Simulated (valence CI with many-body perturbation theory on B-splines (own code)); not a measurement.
**Forbidden lines of Cf47+**

Computed by relativistic CI+MBPT: five valence electrons over a frozen Dirac-Fock core [Kr] 4d10, a basis of 7 s, 7 p, 7 d, 7 f, 4 g, 2 h functions for each j, with the one-electron correlation potential Σ1, the two-electron term Σ2, the three-electron term Σ3, Breit, model QED; selected CI, second order for the rest, scaled by the run's own slope (own B-spline code, finite nucleus).

The last digits are not significant, and no measured levels were compared; by estimate large intervals hold to a few tenths of a per cent, small ones and those within an open d or f shell to about a per cent. Among the levels kept, up to 920 cm⁻¹ of a level comes from second order outside the variational space, and about a tenth of that is noise between levels of different J, which matters for small intervals. Only levels of the ground parity were solved; by the run's estimate the other parity begins above the list, which can be wrong where configurations are misplaced.

Lines 1 to 50 of 120 in falling wavelength, among levels below 932210 cm⁻¹, chosen from the decays that carry over 1 % of a level's rate. Wavelengths and rates use the calculated energies. Weak lines are less certain than strong ones. Lines between different terms over intervals too small for the method are left out, as are lines whose strength nearly cancels. Where a level lies close to another of its J and parity, the split of strength between their lines is uncertain.

Levels are named by their leading jj configuration (3d3/2^4 stands for four electrons in 3d with j = 3/2), which in mixed levels can hold well under half, so a name can repeat and another be missing. Letters in brackets count levels of one name in rising energy.

| λ vac (nm) | Upper | Lower | Type | A (s⁻¹) | Branch % |
| --- | --- | --- | --- | --- | --- |
| 4273 | (4f5/2^3 4f7/2^2) J=21/2 | (4f5/2^3 4f7/2^2) J=19/2 | M1 | 1.15e-01 | 100.0 |
| 1808 | (4f5/2^4 4f7/2) J=13/2 | (4f5/2^4 4f7/2) J=11/2 [a] | M1 | 2.66e+00 | 2.6 |
| 1387 | (4f5/2^3 4f7/2^2) J=17/2 [b] | (4f5/2^3 4f7/2^2) J=19/2 | M1 | 9.70e-01 | 1.2 |
| 996.0 | (4f5/2^3 4f7/2^2) J=17/2 [b] | (4f5/2^3 4f7/2^2) J=15/2 [b] | M1 | 9.38e+00 | 12.0 |
| 755.6 | (4f5/2^4 4f7/2) J=11/2 [a] | (4f5/2^4 4f7/2) J=9/2 [a] | M1 | 4.85e+01 | 100.0 |
| 675.8 | (4f5/2^4 4f7/2) J=1/2 | (4f5/2^4 4f7/2) J=3/2 [a] | M1 | 1.70e+02 | 96.5 |
| 466.4 | (4f5/2^4 4f7/2) J=3/2 [b] | (4f5/2^4 4f7/2) J=5/2 [b] | M1 | 1.10e+02 | 3.2 |
| 462.0 | (4f5/2^4 4f7/2) J=13/2 | (4f5/2^4 4f7/2) J=15/2 | M1 | 1.01e+02 | 97.4 |
| 446.3 | (4f5/2^4 4f7/2) J=9/2 [b] | (4f5/2^4 4f7/2) J=7/2 [b] | M1 | 2.31e+02 | 6.3 |
| 377.2 | (4f5/2^4 4f7/2) J=11/2 [b] | (4f5/2^4 4f7/2) J=9/2 [b] | M1 | 2.35e+02 | 12.8 |
| 361.4 | (4f5/2^3 4f7/2^2) J=19/2 | (4f5/2^3 4f7/2^2) J=17/2 [a] | M1 | 3.16e+02 | 99.6 |
| 286.7 | (4f5/2^3 4f7/2^2) J=17/2 [b] | (4f5/2^3 4f7/2^2) J=17/2 [a] | M1 | 1.20e+01 | 15.4 |
| 271.7 | (4f5/2^4 4f7/2) J=9/2 [b] | (4f5/2^4 4f7/2) J=11/2 [a] | M1 | 1.98e+02 | 5.4 |
| 269.6 | (4f5/2^3 4f7/2^2) J=7/2 [b] | (4f5/2^3 4f7/2^2) J=5/2 [a] | M1 | 8.91e+02 | 1.3 |
| 248.6 | (4f5/2^4 4f7/2) J=5/2 [b] | (4f5/2^4 4f7/2) J=7/2 [b] | M1 | 7.42e+02 | 3.7 |
| 214.4 | (4f5/2^4 4f7/2) J=9/2 [a] | (4f5/2^4 4f7/2) J=7/2 [a] | M1 | 2.98e+03 | 99.9 |
| 209.1 | (4f5/2^3 4f7/2^2) J=11/2 [b] | (4f5/2^3 4f7/2^2) J=11/2 [a] | M1 | 4.14e+02 | 1.4 |
| 208.3 | (4f5/2^4 4f7/2) J=7/2 [c] | (4f5/2^3 4f7/2^2) J=5/2 [a] | M1 | 4.28e+02 | 3.0 |
| 200.0 | (4f5/2^3 4f7/2^2) J=13/2 [b] | (4f5/2^3 4f7/2^2) J=11/2 [a] | M1 | 5.02e+02 | 1.3 |
| 199.8 | (4f5/2^4 4f7/2) J=9/2 [b] | (4f5/2^4 4f7/2) J=9/2 [a] | M1 | 2.48e+02 | 6.8 |
| 193.8 | (4f5/2^3 4f7/2^2) J=17/2 [b] | (4f5/2^3 4f7/2^2) J=15/2 [a] | M1 | 1.18e+01 | 15.2 |
| 185.7 | (4f5/2^3 4f7/2^2) J=13/2 [c] | (4f5/2^3 4f7/2^2) J=11/2 [a] | M1 | 1.13e+03 | 3.3 |
| 173.0 | (4f5/2^4 4f7/2) J=11/2 [b] | (4f5/2^4 4f7/2) J=13/2 | M1 | 7.57e+02 | 41.2 |
| 172.7 | (4f5/2^3 4f7/2^2) J=9/2 [c] | (4f5/2^3 4f7/2^2) J=9/2 [a] | M1 | 1.33e+03 | 3.0 |
| 163.5 | (4f5/2^3 4f7/2^2) J=13/2 [a] | (4f5/2^4 4f7/2) J=11/2 [b] | M1 | 6.71e+02 | 1.0 |
| 160.9 | (4f5/2^4 4f7/2) J=7/2 [b] | (4f5/2^4 4f7/2) J=5/2 [a] | M1 | 5.36e+03 | 48.1 |
| 157.9 | (4f5/2^4 4f7/2) J=11/2 [b] | (4f5/2^4 4f7/2) J=11/2 [a] | M1 | 2.31e+02 | 12.6 |
| 134.6 | (4f5/2^4 4f7/2) J=7/2 [b] | (4f5/2^4 4f7/2) J=7/2 [a] | M1 | 2.94e+03 | 26.3 |
| 130.6 | (4f5/2^4 4f7/2) J=11/2 [b] | (4f5/2^4 4f7/2) J=9/2 [a] | M1 | 6.14e+02 | 33.4 |
| 125.0 | (4f5/2^3 4f7/2^2) J=9/2 [d] | (4f5/2^3 4f7/2^2) J=9/2 [a] | M1 | 1.91e+03 | 2.5 |
| 122.6 | (4f5/2^3 4f7/2^2) J=11/2 [a] | (4f5/2^4 4f7/2) J=9/2 [b] | M1 | 1.43e+03 | 1.7 |
| 115.9 | (4f5/2^3 4f7/2^2) J=3/2 [b] | (4f5/2^4 4f7/2) J=3/2 [b] | M1 | 4.91e+03 | 8.8 |
| 113.5 | (4f5/2^3 4f7/2^2) J=9/2 [b] | (4f5/2^4 4f7/2) J=11/2 [b] | M1 | 2.88e+03 | 4.3 |
| 111.7 | (4f5/2^3 4f7/2^2) J=7/2 [b] | (4f5/2^4 4f7/2) J=5/2 [b] | M1 | 7.74e+02 | 1.1 |
| 107.6 | (4f5/2^3 4f7/2^2) J=5/2 [b] | (4f5/2^4 4f7/2) J=5/2 [b] | M1 | 3.56e+03 | 3.3 |
| 105.1 | (4f5/2^4 4f7/2) J=5/2 [b] | (4f5/2^4 4f7/2) J=3/2 [a] | M1 | 4.98e+03 | 24.8 |
| 103.4 | (4f5/2^4 4f7/2) J=9/2 [b] | (4f5/2^4 4f7/2) J=7/2 [a] | M1 | 2.98e+03 | 81.5 |
| 99.59 | (4f5/2^4 4f7/2) J=7/2 [c] | (4f5/2^4 4f7/2) J=5/2 [b] | M1 | 2.93e+03 | 20.8 |
| 98.21 | (4f5/2^4 4f7/2) J=3/2 [b] | (4f5/2^4 4f7/2) J=1/2 | M1 | 6.81e+02 | 19.7 |
| 97.69 | (4f5/2^4 4f7/2) J=5/2 [b] | (4f5/2^4 4f7/2) J=5/2 [a] | M1 | 2.42e+03 | 12.1 |
| 97.19 | (4f5/2^3 4f7/2^2) J=11/2 [b] | (4f5/2^4 4f7/2) J=11/2 [b] | M1 | 1.76e+03 | 6.0 |
| 93.18 | (4f5/2^3 4f7/2^2) J=7/2 [b] | (4f5/2^4 4f7/2) J=9/2 [b] | M1 | 2.58e+03 | 3.7 |
| 92.83 | (4f5/2^3 4f7/2^2) J=3/2 [b] | (4f5/2^4 4f7/2) J=5/2 [b] | M1 | 1.09e+04 | 19.4 |
| 91.20 | (4f5/2^3 4f7/2^2) J=7/2 [a] | (4f5/2^4 4f7/2) J=7/2 [b] | M1 | 1.42e+04 | 10.8 |
| 91.07 | (4f5/2^3 4f7/2^2) J=15/2 [a] | (4f5/2^4 4f7/2) J=13/2 | M1 | 8.40e+03 | 11.2 |
| 87.34 | (4f5/2^4 4f7/2) J=5/2 [b] | (4f5/2^4 4f7/2) J=7/2 [a] | M1 | 2.69e+03 | 13.4 |
| 87.32 | (4f5/2^3 4f7/2^2) J=9/2 [a] | (4f5/2^4 4f7/2) J=9/2 [a] | M1 | 1.55e+04 | 9.4 |
| 87.26 | (4f5/2^3 4f7/2^2) J=9/2 [b] | (4f5/2^4 4f7/2) J=9/2 [b] | M1 | 2.61e+04 | 38.9 |
| 85.75 | (4f5/2^4 4f7/2) J=3/2 [b] | (4f5/2^4 4f7/2) J=3/2 [a] | M1 | 6.21e+02 | 18.0 |
| 84.91 | (4f5/2^3 4f7/2^2) J=11/2 [c] | (4f5/2^4 4f7/2) J=11/2 [b] | M1 | 4.10e+04 | 63.7 |

Time and hardware: the run behind this needed 5.1 min on one thread of Intel Xeon at 2.3 GHz. The host was shared, so the time is rough.
